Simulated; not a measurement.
```yaml
crystal:
  periodic: [false, false, false]
  atoms:
    - {symbol: C, position_ang: [-0.071123, -1.459018, 1.308924]}
    - {symbol: C, position_ang: [0.921338, -1.337047, 0.153382]}
    - {symbol: Al, position_ang: [0.760057, 0.228571, -0.996134]}
    - {symbol: O, position_ang: [1.856683, 0.384664, -2.280411]}
    - {symbol: O, position_ang: [-0.386777, 1.451178, -0.819972]}
    - {symbol: C, position_ang: [-1.455319, 1.814614, -0.004565]}
    - {symbol: H, position_ang: [0.094640, -2.367678, 1.895488]}
    - {symbol: H, position_ang: [-1.105197, -1.490592, 0.955242]}
    - {symbol: H, position_ang: [0.002788, -0.614467, 1.999343]}
    - {symbol: H, position_ang: [1.950371, -1.352201, 0.533634]}
    - {symbol: H, position_ang: [0.858949, -2.219619, -0.495467]}
    - {symbol: H, position_ang: [1.831712, 1.128278, -2.880483]}
    - {symbol: H, position_ang: [-1.270916, 2.795158, 0.448414]}
    - {symbol: H, position_ang: [-2.375718, 1.889332, -0.594530]}
    - {symbol: H, position_ang: [-1.633188, 1.097928, 0.806436]}
basis:
  gaussian: {orbitals: cc-pVTZ-DK}
total_charge: 4
hamiltonian: {xc: {name: LC-wPBE}}
output: {forces: true}
```

```sh
$ dft run in.yaml --threads 2 --pin off --events-out ev --progress --plain --max-ram 32768MiB --backend cuda --devices 0, --max-vram 18GiB
```

Output, abridged:

```
Functional definition: LC-wPBE
1639 factors; their error is unknown
551 factors; integrals over basis functions are off by at most 2.8e-5 eV
mean field evaluation 1: about -13827.0100 eV, gradient 1.6e2 eV
mean field evaluation 2: about -13166.2246 eV, gradient 4.1e2 eV
mean field evaluation 4: about -13783.6359 eV, gradient 1.4e2 eV
mean field evaluation 8: about -13886.7101 eV, gradient 2.1e1 eV
mean field evaluation 16: about -13888.4575 eV, gradient 4.5e-1 eV
mean field evaluation 32: about -13888.4219 eV, gradient 1.0e-3 eV
mean field -13888.42194375 eV, -510.3900925223 hartree, gradient 3.3e-5 eV, S^2 0.000000; 4 other end points of the search recorded, 0 dependent functions left out
reference -13888.42194376 eV, -510.3900925225 hartree; 26, 26 occupied and 284, 284 virtual orbitals, 1639 factors
Total energy: -13888.42194376 eV, -510.3900925225 hartree
Relativity: scalar
Atom 0 at    -0.071123    -1.459018     1.308924 Å, force     1.592701     6.681044    -7.280638 eV/Å
Atom 1 at     0.921338    -1.337047     0.153382 Å, force    -2.611676    -6.815547     8.520666 eV/Å
Atom 2 at     0.760057     0.228571    -0.996134 Å, force     2.611836     0.162378    -2.878943 eV/Å
Atom 3 at     1.856683     0.384664    -2.280411 Å, force    -0.457037    -1.069691     1.381366 eV/Å
Atom 4 at    -0.386777     1.451178    -0.819972 Å, force    -4.811766     2.989601     2.505370 eV/Å
Atom 5 at    -1.455319     1.814614    -0.004565 Å, force     4.690754    -5.564619    -0.019510 eV/Å
Atom 6 at     0.094640    -2.367678     1.895488 Å, force     0.421833    -3.121576     2.165774 eV/Å
Atom 7 at    -1.105197    -1.490592     0.955242 Å, force    -0.963609    -1.967384    -0.094744 eV/Å
Atom 8 at     0.002788    -0.614467     1.999343 Å, force     1.109923    -0.323010     1.853947 eV/Å
Atom 9 at     1.950371    -1.352201     0.533634 Å, force     1.782616     2.333855     0.172630 eV/Å
Atom 10 at     0.858949    -2.219619    -0.495467 Å, force    -1.234218    -0.063281    -2.674022 eV/Å
Atom 11 at     1.831712     1.128278    -2.880483 Å, force     0.479662     1.442854    -1.721113 eV/Å
Atom 12 at    -1.270916     2.795158     0.448414 Å, force    -0.408491     3.413356    -0.141000 eV/Å
Atom 13 at    -2.375718     1.889332    -0.594530 Å, force    -2.197206     1.957219    -1.802406 eV/Å
Atom 14 at    -1.633188     1.097928     0.806436 Å, force    -0.005322    -0.055199     0.012623 eV/Å
Dipole moment:    -0.948715    -0.381628     1.314715 e Å
```

(1) Something in this input is off. What?

Results:

(1) The charge is far from anything that the molecule holds. The run converged. The result belongs to that input, not to the molecule as meant.
